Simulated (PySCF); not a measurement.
C6H6O3.
Bonds: C1–O2, O2–C3, C3–O4 (double), C3–C5, C5–C6 (aromatic), C6–C7 (aromatic), C7–C8 (aromatic), C8–O9 (aromatic), C5–O9 (aromatic). Hydrogens: H10, H11, H12 on C1; H13 on C6; H14 on C7; H15 on C8.

The geometry is computed with GFN2-xTB (gas phase).

Question: Give the optimised bond lengths and angles.

Answer: 
```tsv
bond	length (Å)	order
C1–O2	1.419	single
O2–C3	1.340	single
C3=O4	1.207	double
C3–C5	1.465	single
C5–C6	1.375	aromatic
C6–C7	1.408	aromatic
C7–C8	1.366	aromatic
C8–O9	1.333	aromatic
C5–O9	1.351	aromatic
C1–H10, C1–H11, C1–H12	1.090	single
C6–H13	1.070	single
C7–H14	1.070	single
C8–H15	1.073	single
```

Bonds in one row agree within 0.01 Å and their mean is given. Orders are formal, as drawn. A selection of angles:
```tsv
angle	degrees
C1–O2–C3	115.9
O2–C3–O4	124.0
O2–C3–C5	112.0
O4–C3–C5	124.0
C3–C5–C6	129.2
C3–C5–O9	120.9
C6–C5–O9	109.9
C5–C6–C7	106.1
C6–C7–C8	105.8
C7–C8–O9	111.1
C5–O9–C8	107.2
```

Dihedral angles: C1–O2–C3–O4 0° (synperiplanar); O2–C3–C5–C6 180° (antiperiplanar).

O9 (furan-type oxygen) is bent (angle 107.2°). The 5-membered ring C5–C6–C7–C8–O9 has internal angles of 105.8° to 111.1° (sum 540°, against 540° for a flat polygon); it is planar, 0.00 Å rms from its mean plane, widest ring torsion 0°. The C–O distances run from 1.207 Å (C3=O4, drawn double) to 1.419 Å (C1–O2, drawn single), a spread of 0.212 Å. The 9 heavy atoms lie in one plane (0.001 Å rms). The 4 C–C bonds span 1.366 Å (C7–C8, aromatic) to 1.465 Å (C3–C5, drawn single), a spread of 0.099 Å. Of the pairs four or more bonds apart, O4···H10 is among the closest relative to their van der Waals radii: 2.64 Å, 97 % of the sum of Bondi's values.

Point group: Cs (every atom within 0.08 Å of its image). No GFN2-xTB frequencies stand behind this structure, so it isn't proved a minimum. One conformer, not necessarily the lowest.

Time and hardware: the TDDFT wB97X-D/def2-SVPD run behind this (15 atoms in its input) took 38 s of wall time on one thread (processor not recorded).
